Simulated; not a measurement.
A set of 12 reactions (substitution), with CCSD(T)/CBS values in kJ/mol:

| reaction | ΔE |
| --- | --- |
| `BCCI` + H₂Te → `[TeH]CI` + `BC` | -1.0 |
| `FC(F)(F)SC(F)(F)F` + HCl → `FC(F)(F)Cl` + `FC(F)(F)S` | 1.7 |
| `CC(=S)C(C)F` + H₂Se → `CC(=S)[SeH]` + `CCF` | 3.3 |
| `C=C(O)C#N` + NH₃ → `C=C(N)C#N` + H₂O | -24.8 |
| `CCSSC` + `N=C(F)Cl` → `C/N=C(/F)Cl` + `CCSS` | 23.0 |
| `CC(C)(C)C(=O)O` + `CNC` → `CN(C)C(=O)C(C)(C)C` + H₂O | 1.6 |
| `CC1(C)CC1` + `OBCCl` → `COBCCl` + `CC1CC1` | 74.9 |
| `NC(O)(F)[SiH2]O` + CH₃OH → `COC(N)(O)F` + `O[SiH3]` | -17.4 |
| `C/C=C/CF` + `C=N` → `C=N/C=C/CF` + CH₄ | -10.1 |
| `N[CH2][GeH2][NH2]` + `PS` → `NCSP` + `[NH2][GeH3]` | 9.5 |
| `N#CCF` + HI → `FCI` + `C#N` | 17.0 |
| `CC(C)BS` + `[OH][Al]([Cl])[Cl]` → `C[O][Al]([Cl])[Cl]` + `CCBS` | 59.8 |

Isolated molecules relaxed with PBE0-D4/def2-TZVP; ΔE leaves out vibrations. CBS: MP2 limit from def2 TZ/QZ plus the TZ coupled-cluster correction, frozen cores. This one scheme is used for every species. Double bonds are as drawn, so ΔE can hold a change between cis and trans. DFT in def2-TZVPP. B3LYP here is the variant with VWN-RPA as its local correlation; programs differ in this. def2 core potentials past Kr. For Ge, I, Se, Te outer-core shells are correlated without core-valence functions, which leaves a few kJ/mol of doubt a bond. Scalar relativity is left out up to krypton. Each species was taken in one conformer, which may not be the lowest.

Task: Give the mean, mean absolute and largest difference (level minus CCSD(T)/CBS, kJ/mol) for: PBE-D4, r2SCAN-D4, B3LYP-D4, ωB97X-V, PBE, r2SCAN, PBE0, HF/def2-TZVPP, MP2/def2-TZVPP, SCS-MP2/def2-TZVPP, CCSD/def2-TZVPP, CCSD(T)/def2-TZVPP, SCS-MP2/def2-QZVPP, HF/CBS(def2). (Best estimate.)

Result: the program gave:
```json
{"level": "PBE-D4", "mean": "-2.3", "mean absolute": "5.7", "largest": "-12.7"}
{"level": "r2SCAN-D4", "mean": "-1.5", "mean absolute": "5.4", "largest": "-12.0"}
{"level": "B3LYP-D4", "mean": "-2.5", "mean absolute": "5.5", "largest": "-11.4"}
{"level": "ωB97X-V", "mean": "0.8", "mean absolute": "5.7", "largest": "11.0"}
{"level": "PBE", "mean": "-2.1", "mean absolute": "7.8", "largest": "-14.5"}
{"level": "r2SCAN", "mean": "-1.4", "mean absolute": "6.2", "largest": "-11.6"}
{"level": "PBE0", "mean": "-0.7", "mean absolute": "6.6", "largest": "14.6"}
{"level": "HF/def2-TZVPP", "mean": "0.8", "mean absolute": "14.8", "largest": "42.7"}
{"level": "MP2/def2-TZVPP", "mean": "-0.7", "mean absolute": "3.3", "largest": "-6.7"}
{"level": "SCS-MP2/def2-TZVPP", "mean": "-0.8", "mean absolute": "3.2", "largest": "7.1"}
{"level": "CCSD/def2-TZVPP", "mean": "1.6", "mean absolute": "5.6", "largest": "10.6"}
{"level": "CCSD(T)/def2-TZVPP", "mean": "0.7", "mean absolute": "3.2", "largest": "-7.2"}
{"level": "SCS-MP2/def2-QZVPP", "mean": "-1.1", "mean absolute": "2.1", "largest": "-6.1"}
{"level": "HF/CBS(def2)", "mean": "0.5", "mean absolute": "14.5", "largest": "42.1"}
```

The largest T1 diagnostic in the set is 0.014, for `CC(=S)C(C)F` (customary mark 0.02).

CCSD(T)/CBS is a level of theory with its own doubt, and the functionals carry their triple-zeta basis error, so these figures describe this set and don't rank the functionals.

Wall times of runs on species here (2 to 24 atoms): PBE-D4/def2-TZVPP single point (47 runs), 0.25 to 9 s each on 2 to 5 threads, plus one NVIDIA H100 GPU for 4 of the runs; r2SCAN-D4/def2-TZVPP single point (47 runs), 0.45 to 9.5 s each on 2 to 5 threads, plus one NVIDIA H100 GPU for 4 of the runs; wB97X-V/def2-TZVPP single point (47 runs), 0.5 to 17 s each on 2 to 5 threads, plus one NVIDIA H100 GPU for 4 of the runs; CCSD(T)/def2-QZVPP single point (14 runs), 0.95 to 87 s each on 2 threads, plus one NVIDIA H100 GPU for 3 of the runs; PBE0-D4/def2-TZVP relaxation (47 runs), 0.65 s to 1.8 min each on 2 to 5 threads, plus one NVIDIA H100 GPU for 5 of the runs; PBE0-D4/def2-TZVP vibrational analysis (36 runs), 0.8 s to 4.3 min each on 2 to 4 threads, plus one NVIDIA H100 GPU for one of the runs. They ran on various AMD EPYC, Arm Neoverse and Intel Xeon processors (where recorded). Some hosts and some GPUs were shared, so the times are rough. The program was a development build.
